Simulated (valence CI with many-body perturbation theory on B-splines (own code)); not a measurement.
# Forbidden lines of Cn105+

Calculated by valence CI with perturbative core correlation (CI+MBPT): five valence electrons over a frozen Dirac-Fock core [He], radial functions for each j: 11 s, 11 p, 10 d, 8 f, 5 g, 2 h, with the one-electron correlation potential Σ1, the two-electron term Σ2, the three-electron term Σ3, Breit, model QED; selected CI, second order for the rest, scaled by the run's own slope (own B-spline code, finite nucleus).

The last digits are not significant, and no measured levels were compared; by estimate large intervals hold to a few tenths of a per cent, small ones and those within an open d or f shell to about a per cent. Among the levels kept, up to 5000 cm⁻¹ of a level comes from second order outside the variational space, and about a tenth of that is noise between levels of different J, which matters for small intervals. The start configuration was taken from a lighter ion of the sequence.

Lines 51 to 100 of 101 in falling wavelength, among levels below 37356 eV, chosen from the decays that carry over 1 % of a level's rate. Wavelengths and rates use the calculated energies. Electric multipoles are in the length gauge with retardation, E1 and E2 with the static RPA response of the core. M1 uses the relativistic operator with retardation. Weak lines are less certain than strong ones. Lines between different terms over intervals too small for the method are left out, as are lines whose strength nearly cancels. The highest levels of a list are the least certain.

Levels are named by their leading jj configuration (3d3/2^4 stands for four electrons in 3d with j = 3/2), which in mixed levels can hold well under half, so a name can repeat and another be missing. Letters in brackets count levels of one name in rising energy.

| λ vac (nm) | Upper | Lower | Type | A (s⁻¹) | Branch % |
| --- | --- | --- | --- | --- | --- |
| 0.05522 | (2s 2p1/2^2 2p3/2 3p3/2) J=7/2 | (2s 2p1/2^2 2p3/2^2) J=5/2 | E2 | 1.26e+13 | 7.6 |
| 0.05521 | (2s^2 2p1/2 2p3/2 3p3/2) J=5/2 [b] | (2s^2 2p1/2 2p3/2^2) J=1/2 | E2 | 7.07e+12 | 3.9 |
| 0.05517 | (2s 2p1/2^2 2p3/2 3p3/2) J=1/2 [b] | (2s 2p1/2^2 2p3/2^2) J=3/2 | E2 | 2.18e+13 | 1.5 |
| 0.05515 | (2s^2 2p1/2^2 3p3/2) J=3/2 | (2s^2 2p1/2^2 2p3/2) J=3/2 | E2 | 1.76e+13 | 10.4 |
| 0.05508 | (2s^2 2p1/2 2p3/2 3p3/2) J=5/2 [a] | (2s^2 2p1/2 2p3/2^2) J=5/2 | E2 | 2.81e+12 | 1.6 |
| 0.05507 | (2s^2 2p1/2 2p3/2 3p3/2) J=1/2 [a] | (2s^2 2p1/2 2p3/2^2) J=5/2 | E2 | 4.50e+12 | 2.5 |
| 0.05507 | (2s^2 2p1/2 2p3/2 3p3/2) J=7/2 | (2s^2 2p1/2 2p3/2^2) J=5/2 | E2 | 1.27e+13 | 7.1 |
| 0.05507 | (2s^2 2p1/2 2p3/2 3p3/2) J=3/2 [a] | (2s^2 2p1/2 2p3/2^2) J=5/2 | E2 | 9.75e+12 | 5.4 |
| 0.05505 | (2s^2 2p1/2 2p3/2 3p3/2) J=5/2 [a] | (2s^2 2p1/2 2p3/2^2) J=3/2 | E2 | 1.13e+13 | 6.4 |
| 0.05505 | (2s 2p1/2^2 2p3/2 3p3/2) J=1/2 [a] | (2s 2p1/2^2 2p3/2^2) J=5/2 | E2 | 2.05e+13 | 1.3 |
| 0.05504 | (2s^2 2p1/2 2p3/2 3p3/2) J=1/2 [a] | (2s^2 2p1/2 2p3/2^2) J=3/2 | E2 | 9.74e+12 | 5.4 |
| 0.05504 | (2s^2 2p1/2 2p3/2 3p3/2) J=3/2 [a] | (2s^2 2p1/2 2p3/2^2) J=3/2 | E2 | 4.24e+12 | 2.3 |
| 0.05481 | (2s^2 2p1/2 2p3/2 3p3/2) J=1/2 [b] | (2s^2 2p1/2 2p3/2^2) J=5/2 | E2 | 2.26e+13 | 10.6 |
| 0.05478 | (2s^2 2p1/2 2p3/2 3p3/2) J=1/2 [b] | (2s^2 2p1/2 2p3/2^2) J=3/2 | E2 | 1.31e+13 | 6.1 |
| 0.05331 | (2s 2p1/2^2 2p3/2 3d5/2) J=9/2 | (2s 2p1/2^2 2p3/2^2) J=5/2 | M2 | 2.31e+12 | 51.2 |
| 0.05331 | (2s 2p1/2^2 2p3/2 3d5/2) J=9/2 | (2s 2p1/2^2 2p3/2^2) J=5/2 | E3 | 1.55e+11 | 3.4 |
| 0.05314 | (2s^2 2p1/2 2p3/2 3d5/2) J=9/2 | (2s^2 2p1/2 2p3/2^2) J=5/2 | M2 | 2.30e+12 | 24.3 |
| 0.05314 | (2s^2 2p1/2 2p3/2 3d5/2) J=9/2 | (2s^2 2p1/2 2p3/2^2) J=5/2 | E3 | 1.56e+11 | 1.6 |
| 0.05314 | (2s^2 2p1/2 2p3/2 3d5/2) J=7/2 [a] | (2s^2 2p1/2 2p3/2^2) J=3/2 | M2 | 2.00e+12 | 3.0 |
| 0.04071 | (2s^2 2p1/2^2 4p3/2) J=3/2 | (2s^2 2p1/2^2 2p3/2) J=3/2 | E2 | 4.60e+12 | 2.5 |
| 0.04064 | (2s^2 2p1/2 2p3/2 3p1/2) J=3/2 [b] | (2s^2 2p1/2^2 2p3/2) J=3/2 | E2 | 2.27e+12 | 1.8 |
| 0.04005 | (2s^2 2p1/2^2 4f7/2) J=7/2 | (2s^2 2p1/2^2 2p3/2) J=3/2 | E2 | 7.72e+13 | 4.3 |
| 0.03684 | (2s^2 2p1/2 2p3/2 3p3/2) J=5/2 [a] | (2s^2 2p1/2^2 2p3/2) J=3/2 | M1 | 4.13e+12 | 2.3 |
| 0.03684 | (2s^2 2p1/2 2p3/2 3p3/2) J=5/2 [a] | (2s^2 2p1/2^2 2p3/2) J=3/2 | E2 | 3.09e+12 | 1.7 |
| 0.03684 | (2s^2 2p1/2 2p3/2 3p3/2) J=1/2 [a] | (2s^2 2p1/2^2 2p3/2) J=3/2 | E2 | 7.36e+12 | 4.1 |
| 0.03684 | (2s^2 2p1/2 2p3/2 3p3/2) J=1/2 [a] | (2s^2 2p1/2^2 2p3/2) J=3/2 | M1 | 2.85e+12 | 1.6 |
| 0.03684 | (2s^2 2p1/2 2p3/2 3p3/2) J=7/2 | (2s^2 2p1/2^2 2p3/2) J=3/2 | E2 | 1.77e+13 | 9.8 |
| 0.03684 | (2s^2 2p1/2 2p3/2 3p3/2) J=3/2 [a] | (2s^2 2p1/2^2 2p3/2) J=3/2 | E2 | 1.45e+13 | 8.1 |
| 0.03678 | (2s^2 2p1/2 2p3/2 3p3/2) J=3/2 [b] | (2s^2 2p1/2^2 2p3/2) J=3/2 | M1 | 4.01e+12 | 2.3 |
| 0.03678 | (2s^2 2p1/2 2p3/2 3p3/2) J=3/2 [b] | (2s^2 2p1/2^2 2p3/2) J=3/2 | E2 | 2.87e+12 | 1.6 |
| 0.03678 | (2s^2 2p1/2 2p3/2 3p3/2) J=5/2 [b] | (2s^2 2p1/2^2 2p3/2) J=3/2 | E2 | 1.46e+13 | 8.1 |
| 0.03672 | (2s^2 2p1/2 2p3/2 3p3/2) J=1/2 [b] | (2s^2 2p1/2^2 2p3/2) J=3/2 | E2 | 1.01e+13 | 4.7 |
| 0.03672 | (2s^2 2p1/2 2p3/2 3p3/2) J=1/2 [b] | (2s^2 2p1/2^2 2p3/2) J=3/2 | M1 | 2.17e+12 | 1.0 |
| 0.03628 | (2s^2 2p1/2^2 5p3/2) J=3/2 | (2s^2 2p1/2^2 2p3/2) J=3/2 | E2 | 3.75e+12 | 2.0 |
| 0.03609 | (2s^2 2p1/2^2 5f5/2) J=5/2 | (2s^2 2p1/2^2 2p3/2) J=3/2 | E2 | 2.01e+13 | 2.4 |
| 0.03607 | (2s 2p1/2^2 2p3/2 3d3/2) J=5/2 [a] | (2s^2 2p1/2^2 2p3/2) J=3/2 | E2 | 8.88e+13 | 7.7 |
| 0.03606 | (2s 2p1/2^2 2p3/2 3d3/2) J=7/2 | (2s^2 2p1/2^2 2p3/2) J=3/2 | E2 | 1.35e+14 | 20.5 |
| 0.03605 | (2s 2p1/2^2 2p3/2 3d3/2) J=3/2 [a] | (2s^2 2p1/2^2 2p3/2) J=3/2 | E2 | 3.25e+13 | 1.5 |
| 0.03602 | (2s^2 2p1/2^2 5f7/2) J=7/2 | (2s^2 2p1/2^2 2p3/2) J=3/2 | E2 | 7.37e+13 | 7.8 |
| 0.03597 | (2s^2 2p1/2 2p3/2 3d5/2) J=7/2 [a] | (2s^2 2p1/2^2 2p3/2) J=3/2 | M2 | 1.89e+12 | 2.8 |
| 0.03597 | (2s^2 2p1/2 2p3/2 3d5/2) J=9/2 | (2s^2 2p1/2^2 2p3/2) J=3/2 | E3 | 6.46e+11 | 6.8 |
| 0.03589 | (2s 2p1/2^2 2p3/2 3d3/2) J=3/2 [b] | (2s^2 2p1/2^2 2p3/2) J=3/2 | E2 | 1.18e+14 | 4.2 |
| 0.03588 | (2s 2p1/2^2 2p3/2 3d3/2) J=5/2 [b] | (2s^2 2p1/2^2 2p3/2) J=3/2 | E2 | 6.82e+13 | 3.2 |
| 0.03586 | (2s 2p1/2^2 2p3/2 3d3/2) J=1/2 [b] | (2s^2 2p1/2^2 2p3/2) J=3/2 | E2 | 1.53e+14 | 5.2 |
| 0.03538 | (2s 2p1/2^2 2p3/2 3d5/2) J=5/2 [a] | (2s^2 2p1/2^2 2p3/2) J=3/2 | E2 | 1.32e+14 | 1.7 |
| 0.03536 | (2s 2p1/2^2 2p3/2 3d5/2) J=3/2 [a] | (2s^2 2p1/2^2 2p3/2) J=3/2 | E2 | 2.44e+14 | 3.4 |
| 0.03532 | (2s 2p1/2^2 2p3/2 3d5/2) J=1/2 | (2s^2 2p1/2^2 2p3/2) J=3/2 | E2 | 2.52e+14 | 2.8 |
| 0.03523 | (2s 2p1/2^2 2p3/2 3d5/2) J=7/2 [b] | (2s^2 2p1/2^2 2p3/2) J=3/2 | E2 | 1.48e+14 | 3.9 |
| 0.03428 | (2s^2 2p1/2^2 6p3/2) J=3/2 | (2s^2 2p1/2^2 2p3/2) J=3/2 | E2 | 1.66e+12 | 1.3 |
| 0.03418 | (2s^2 2p1/2^2 6f5/2) J=5/2 | (2s^2 2p1/2^2 2p3/2) J=3/2 | E2 | 7.94e+12 | 1.3 |

Time and hardware: the run behind this took 44 s on one thread of AMD EPYC 9R45 (Zen 5). The host was shared with other jobs.
